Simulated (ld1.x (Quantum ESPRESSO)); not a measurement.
**Scattering properties, TM semilocal potential for francium (Fr)**

francium, norm-conserving Troullier–Martins (semilocal form), made with ld1.x (Quantum ESPRESSO) 7.5 (PBEsol, scalar-relativistic). Core [Rn], reference 7s1 7p0. Waves: 7s (bound): rc 4.05 bohr; 7p (bound, empty): rc 4.05 bohr; 6d channel at 0.3 Ry: rc 3.20 bohr. Local part: the d channel. Core correction: a·sin(br)/r model core inside 2.30 bohr.

The phase is arctan(r·u′/u) with u = r·R(r), unwrapped; energies in Ry, scanned from -2 to 5 Ry. A pole is an energy at which the radial function vanishes at the test radius. The pseudo phase is shifted by a multiple of π to meet the all-electron one at the reference energy, and phase errors are pseudo minus all-electron; the curves can meet again beyond the range given. Levels narrower than the energy grid can be missing from the lists of poles.

| channel | radius (bohr) | reference energy (Ry) | poles, all-electron | poles, pseudo | unbroken range about the reference energy with phases within 0.05 rad | phase error 1 Ry above the reference energy (rad) |
| --- | --- | --- | --- | --- | --- | --- |
| s | 4.38 | -0.16 | 0.81, 4.31 | 0.69, 2.47 | below 0.9 | -0.042 |
| p | 4.38 | -0.04 | -0.84, 1.65 | 0.16, 2.61 | -0.5 to 0.0 | -2.434 |
| d | 4.38 | 0.30 | 0.49, 3.09 | 0.49, 2.97 | below 1.4 | -0.022 |

Phases in the p channel:

```csv
E (Ry),all-electron,pseudo
-2.00,1.393,-1.735
-1.52,1.354,-1.758
-1.04,1.129,-1.791
-0.56,-1.787,-1.849
-0.08,-1.989,-1.991
0.40,-3.128,-5.316
0.88,-4.454,-6.689
1.36,-4.654,-7.529
1.84,-4.744,-7.723
2.32,-4.822,-7.813
2.80,-4.960,-7.882
3.28,-5.791,-7.984
3.76,-7.531,-9.107
4.24,-7.728,-10.844
4.72,-7.797,-10.948
```

Cost: the calculation behind this took 0.75 s on one thread (processor not recorded).
